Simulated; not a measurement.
Reactions of C$_{3}$H$_{6}$FIn (`[CH3][InH][CH]=CF`).

Gas-phase electronic energies from the program, PBE0-D4/def2-TZVP geometries. CCSD(T)/CBS is the MP2 limit (def2-TZVPP, def2-QZVPP) plus CCSD(T) − MP2 in def2-TZVPP, frozen cores. Double bonds are as drawn, so ΔE can hold a change between cis and trans. Functionals use def2-TZVPP. def2 core potentials past Kr. For In outer-core shells are correlated without core-valence functions, which leaves a few kJ/mol of doubt a bond. One conformer a species, not always the lowest.

```csv
reaction,ωB97X-V (kcal/mol),MP2/CBS(def2) (kcal/mol)
`[CH3][InH]/[CH]=C\F` + `C=C=CO` → `C=C=C[O][InH][CH3]` + `C=CF`,-14.6,-17.4
`[CH3][InH]/[CH]=C\F` + `O[SiH3]` → `[CH3][InH][O][SiH3]` + `C=CF`,-16.0,-16.1
`[CH3][InH]/[CH]=C\F` + `CC[SiH3]` → `[CH3][InH][CH2][SiH3]` + `C/C=C\F`,-1.9,-3.3
`[CH3][InH]/[CH]=C\F` + `CB(O)S` → `[CH3][InH][SH]` + `CB(O)/C=C/F`,-14.4,-14.2
```

Problem. Give the CCSD(T)/CBS values in the same order. (Estimate.)

Solution. The program gave: -16.6, -16.6, -3.1, -14.5 kcal/mol.

Largest T1 diagnostic: 0.015, for `C=C=C[O][InH][CH3]`.

Wall-clock times of runs on species here: PBE0-D4/def2-TZVP vibrational analysis (9 runs), 22 s to 3.4 min each. They ran on 2 to 4 threads of AMD EPYC 7R13 or Arm Neoverse V1 (where recorded), plus one NVIDIA H100 GPU for 2 of the runs. Some shared hosts and GPUs; development build.
